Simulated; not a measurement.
`N[Si](O)(S)[SeH]` + `C#CO` → `OC#C[SeH]` + `N[SiH](O)S`  (formal exchange of groups at the Se–Si bond)

Program: an electronic-structure code. Geometries: PBE0-D4/def2-TZVP. ΔE: electronic, gas phase. CBS: MP2 limit from def2 TZ/QZ plus the TZ coupled-cluster correction, frozen cores. This one scheme is used for every species. Functionals use def2-TZVPP. For Se outer-core shells are correlated without core-valence functions, which leaves a few kJ/mol of doubt a bond. Scalar relativity is left out up to krypton. One conformer a species, not always the lowest.

```
             level  ΔE (kJ/mol)  difference from CCSD(T)/CBS
         r2SCAN-D4        111.6                         -4.1
        r2SCANh-D4        112.6                         -3.1
        r2SCAN0-D4        113.8                         -1.9
            revPBE         98.5                        -17.2
           r2SCANh        111.2                         -4.5
             BHLYP        103.5                        -12.2
      MP2/def2-SVP        108.1                         -7.6
     CCSD/def2-SVP        103.6                        -12.1
SCS-MP2/def2-QZVPP        108.5                         -7.2
      HF/CBS(def2)        102.8                        -12.9
       CCSD(T)/CBS        115.7                            0
```

Largest T1 diagnostic among the species: 0.013.

At CCSD(T), def2-SVP lies −12.7 kJ/mol from the extrapolated value and def2-TZVPP −9.3 kJ/mol. From BLYP to BHLYP (50 % exact exchange), in def2-TZVPP and without D4, ΔE moves by +8.6 kJ/mol.

CCSD(T)/CBS has its own doubt, a few kJ/mol and more with outer-core shells, so smaller differences from it don't rank the levels.

Wall times of runs on species here (5 to 10 atoms): PBE0-D4/def2-TZVPP single point (4 runs), 0.45 to 4.2 s each; r2SCANh-D4/def2-TZVPP single point (4 runs), 1 to 7 s each; PBE0-D4/def2-TZVP relaxation (4 runs), 3.5 s to 2.7 min each; PBE0-D4/def2-TZVP vibrational analysis (4 runs), 10 s to 2.4 min each. They ran on 2 to 4 threads of various AMD EPYC, Arm Neoverse and Intel Xeon processors. The hosts were shared, so the times are rough. The program was a development build.
